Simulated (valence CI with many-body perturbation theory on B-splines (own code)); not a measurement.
**Pa LXXXVII: E2, E3, M1, M2 decay**

Computed by configuration interaction combined with many-body perturbation theory (CI+MBPT): three valence electrons over a frozen Dirac-Fock core [He], radial functions for each j: 11 s, 11 p, 10 d, 8 f, 5 g, 2 h, with the one-electron correlation potential Σ1, the two-electron term Σ2, the three-electron term Σ3, Breit, model QED; selected CI, second order for the rest, scaled by the run's own slope (own B-spline code, finite nucleus).

No measured spectrum was set against this ion. As an estimate, large intervals hold to a few tenths of a per cent, small ones and those within an open d or f shell to about a per cent.

Lines 1 to 50 of 85 in falling wavelength, among levels below 220460 × 10³ cm⁻¹, chosen from the decays that carry over 1 % of a level's rate. Wavelengths and rates use the calculated energies. Electric multipoles are in the length gauge with retardation, E1 and E2 with the static RPA response of the core. M1 uses the relativistic operator with retardation. S is in atomic units (e²a₀⁴ for E2 and M2, e²a₀⁶ for E3), for M1 in squared Bohr magnetons. Weak lines are less certain than strong ones. Lines between different terms over intervals too small for the method are left out, as are lines whose strength nearly cancels. The highest levels of a list are the least certain.

Levels are named by their leading jj configuration (3d3/2^4 stands for four electrons in 3d with j = 3/2), which in mixed levels can hold well under half, so a name can repeat and another be missing. Letters in brackets count levels of one name in rising energy.

| λ vac (nm) | Upper | Lower | Type | A (s⁻¹) | S (a.u.) |
| --- | --- | --- | --- | --- | --- |
| 0.3298 | (2s 2p1/2 2p3/2) J=3/2 [a] | (2s 2p1/2^2) J=1/2 | M1 | 2.78e+11 | 1.48e+00 |
| 0.3261 | (2s 2p1/2 2p3/2) J=5/2 | (2s 2p1/2^2) J=1/2 | E2 | 4.21e+09 | 8.31e-06 |
| 0.3232 | (2s 2p3/2 3d5/2) J=9/2 | (2s 2p1/2 3d5/2) J=7/2 | M1 | 2.51e+11 | 3.14e+00 |
| 0.3201 | (2s^2 2p3/2) J=3/2 | (2s^2 2p1/2) J=1/2 | M1 | 2.46e+11 | 1.20e+00 |
| 0.2953 | (2s 2p1/2 2p3/2) J=5/2 | (2s^2 2p1/2) J=1/2 | M2 | 7.55e+08 | 9.08e-07 |
| 0.1662 | (2s 2p1/2 5g9/2) J=9/2 [b] | (2s 2p1/2 3d5/2) J=5/2 [b] | E2 | 3.98e+12 | 4.50e-04 |
| 0.1662 | (2s 2p1/2 5g9/2) J=7/2 | (2s 2p1/2 3d5/2) J=3/2 | E2 | 3.62e+12 | 3.28e-04 |
| 0.1660 | (2s 2p1/2 5g9/2) J=9/2 [a] | (2s 2p1/2 3d5/2) J=5/2 [a] | E2 | 4.55e+12 | 5.13e-04 |
| 0.1659 | (2s^2 5g9/2) J=9/2 | (2s^2 3d5/2) J=5/2 | E2 | 4.64e+12 | 5.21e-04 |
| 0.1659 | (2s 2p1/2 5g9/2) J=11/2 | (2s 2p1/2 3d5/2) J=7/2 | E2 | 4.83e+12 | 6.51e-04 |
| 0.1606 | (2s 2p1/2 5g7/2) J=5/2 | (2s 2p1/2 3d3/2) J=1/2 | E2 | 3.00e+12 | 1.71e-04 |
| 0.1605 | (2s 2p1/2 5g7/2) J=7/2 [b] | (2s 2p1/2 3d3/2) J=3/2 [b] | E2 | 3.08e+12 | 2.34e-04 |
| 0.1603 | (2p1/2^2 5g7/2) J=7/2 | (2p1/2^2 3d3/2) J=3/2 | E2 | 4.51e+12 | 3.41e-04 |
| 0.1602 | (2s^2 5g7/2) J=7/2 | (2s^2 3d3/2) J=3/2 | E2 | 4.48e+12 | 3.38e-04 |
| 0.1601 | (2s 2p1/2 5g7/2) J=7/2 [a] | (2s 2p1/2 3d3/2) J=3/2 [a] | E2 | 4.06e+12 | 3.05e-04 |
| 0.1601 | (2s 2p1/2 5g7/2) J=9/2 | (2s 2p1/2 3d3/2) J=5/2 | E2 | 4.46e+12 | 4.18e-04 |
| 0.09005 | (2s 2p1/2 3p1/2) J=1/2 [a] | (2s 2p1/2 2p3/2) J=3/2 [a] | E2 | 8.15e+12 | 8.62e-06 |
| 0.08986 | (2s 2p3/2 3p1/2) J=3/2 [a] | (2s 2p3/2^2) J=5/2 | E2 | 4.97e+12 | 1.04e-05 |
| 0.08981 | (2s^2 3p1/2) J=1/2 | (2s^2 2p3/2) J=3/2 | E2 | 1.04e+13 | 1.08e-05 |
| 0.08981 | (2s^2 3p1/2) J=1/2 | (2s^2 2p3/2) J=3/2 | M1 | 5.55e+11 | 2.98e-02 |
| 0.08398 | (2s 2p3/2 3p3/2) J=7/2 | (2s 2p3/2^2) J=3/2 | E2 | 3.94e+11 | 1.18e-06 |
| 0.08315 | (2s 2p3/2 3p3/2) J=7/2 | (2s 2p3/2^2) J=5/2 | E2 | 3.86e+12 | 1.10e-05 |
| 0.08309 | (2s 2p1/2 3p3/2) J=5/2 | (2s 2p1/2 2p3/2) J=5/2 | E2 | 2.92e+12 | 6.20e-06 |
| 0.08306 | (2s 2p3/2 3p3/2) J=1/2 [b] | (2s 2p3/2^2) J=3/2 | E2 | 6.76e+12 | 4.77e-06 |
| 0.08304 | (2s 2p1/2 3p3/2) J=3/2 [a] | (2s 2p1/2 2p3/2) J=3/2 [a] | E2 | 4.01e+12 | 5.65e-06 |
| 0.08294 | (2s^2 3p3/2) J=3/2 | (2s^2 2p3/2) J=3/2 | E2 | 5.47e+12 | 7.67e-06 |
| 0.08225 | (2s 2p3/2 3p3/2) J=1/2 [b] | (2s 2p3/2^2) J=5/2 | E2 | 2.05e+12 | 1.38e-06 |
| 0.08124 | (2s 2p3/2 3d5/2) J=9/2 | (2s 2p3/2^2) J=5/2 | M2 | 4.66e+11 | 1.47e-06 |
| 0.08124 | (2s 2p3/2 3d5/2) J=9/2 | (2s 2p3/2^2) J=5/2 | E3 | 3.00e+10 | 2.23e-07 |
| 0.06622 | (2s 2p1/2 3p3/2) J=5/2 | (2s 2p1/2^2) J=1/2 | E2 | 4.77e+12 | 3.25e-06 |
| 0.06609 | (2s 2p3/2 3p3/2) J=7/2 | (2s 2p1/2 2p3/2) J=5/2 | E2 | 2.69e+12 | 2.43e-06 |
| 0.06609 | (2s 2p3/2 3p3/2) J=7/2 | (2s 2p1/2 2p3/2) J=5/2 | M1 | 2.63e+11 | 2.26e-02 |
| 0.06594 | (2s 2p3/2 3p3/2) J=7/2 | (2s 2p1/2 2p3/2) J=3/2 [a] | E2 | 4.51e+12 | 4.02e-06 |
| 0.06588 | (2s 2p3/2 3p3/2) J=1/2 [b] | (2s 2p1/2 2p3/2) J=3/2 [b] | E2 | 6.24e+12 | 1.38e-06 |
| 0.06587 | (2s^2 3p3/2) J=3/2 | (2s^2 2p1/2) J=1/2 | E2 | 7.02e+12 | 3.11e-06 |
| 0.06488 | (2s 2p3/2 3d5/2) J=9/2 | (2s 2p1/2 2p3/2) J=5/2 | M2 | 2.52e+11 | 2.58e-07 |
| 0.06488 | (2s 2p3/2 3d5/2) J=9/2 | (2s 2p1/2 2p3/2) J=5/2 | E3 | 3.47e+10 | 5.34e-08 |
| 0.06480 | (2p1/2 2p3/2 3d3/2) J=5/2 [a] | (2s 2p1/2 2p3/2) J=1/2 | E2 | 1.30e+13 | 7.95e-06 |
| 0.06474 | (2p1/2 2p3/2 3d3/2) J=7/2 | (2s 2p1/2 2p3/2) J=3/2 [b] | E2 | 2.15e+13 | 1.75e-05 |
| 0.06473 | (2s 2p3/2 3d5/2) J=9/2 | (2s 2p1/2 2p3/2) J=3/2 [a] | E3 | 7.29e+10 | 1.10e-07 |
| 0.06463 | (2s 2p1/2 3d3/2) J=5/2 | (2s^2 2p1/2) J=1/2 | E2 | 3.07e+13 | 1.86e-05 |
| 0.06457 | (2p1/2^2 3d3/2) J=3/2 | (2s 2p1/2^2) J=1/2 | E2 | 4.30e+13 | 1.72e-05 |
| 0.06445 | (2p1/2 2p3/2 3d3/2) J=5/2 [a] | (2s 2p1/2 2p3/2) J=5/2 | E2 | 1.06e+13 | 6.32e-06 |
| 0.06440 | (2p1/2 2p3/2 3d3/2) J=7/2 | (2s 2p1/2 2p3/2) J=5/2 | E2 | 1.79e+13 | 1.42e-05 |
| 0.06431 | (2p1/2 2p3/2 3d3/2) J=5/2 [a] | (2s 2p1/2 2p3/2) J=3/2 [a] | E2 | 1.82e+13 | 1.07e-05 |
| 0.06430 | (2p1/2 2p3/2 3d3/2) J=3/2 [a] | (2s 2p1/2 2p3/2) J=3/2 [a] | E2 | 3.10e+13 | 1.22e-05 |
| 0.06427 | (2p1/2 2p3/2 3d3/2) J=1/2 [a] | (2s 2p1/2 2p3/2) J=3/2 [a] | E2 | 3.94e+13 | 7.71e-06 |
| 0.06425 | (2p1/2 2p3/2 3d3/2) J=7/2 | (2s 2p1/2 2p3/2) J=3/2 [a] | E2 | 3.84e+12 | 3.01e-06 |
| 0.06365 | (2s 2p3/2 3d5/2) J=3/2 [a] | (2s^2 2p3/2) J=3/2 | E2 | 4.22e+13 | 1.57e-05 |
| 0.06363 | (2s 2p1/2 3d5/2) J=3/2 | (2s^2 2p1/2) J=1/2 | E2 | 5.29e+13 | 1.97e-05 |

Time and hardware: the calculation behind this took 60 s (wall time) on one thread of AMD EPYC 7R43 (Zen 3). The host was shared, so the time is rough.
